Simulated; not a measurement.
O I, configuration [He] 2s2 2p4.

Calculated with a radial shooting solver on a logarithmic mesh with Libxc functionals: scalar-relativistic Kohn-Sham, r2SCAN, spin-polarised, spherical densities, finite nucleus; open shells are filled with parallel spins first; meta-GGA in the generalised Kohn-Sham scheme; Fermi nuclear charge, rms radius 2.6991 fm.

Energy parts (eV):
| part | energy |
|---|---|
| total | -2043.312 |
| kinetic | 2040.689 |
| electron-nucleus | -4850.640 |
| Hartree | 994.977 |
| exchange-correlation | -228.338 |

Orbitals (lengths in bohr, moments of r in powers of bohr):
orbital	occ.	eigenvalue (eV)	<1/r>
1s up	1	-520.5392	7.632
1s down	1	-518.8952	7.651
2s up	1	-26.9822	1.301
2s down	1	-22.7442	1.249
2p up	3	-10.9547	1.134
2p down	1	-6.7847	1.048

The highest occupied level is 2p down at -6.785 eV. The spin density at the nucleus is 0.1144 e/bohr^3 (1s -0.6644, 2s 0.7788). Spin moment in Bohr magnetons: 2. The density falls to 0.001 e/bohr^3 at r = 3.25 bohr. The electron density at the nucleus is 321.1 e/bohr^3 (large components only). Summed over all electrons, <r^2> = 11.55 bohr^2, which gives a Langevin (diamagnetic) susceptibility term of -9.14 x 10^-6 cm^3/mol.

Cost: the run behind this took 0.11 s of wall time on one thread (processor not recorded).
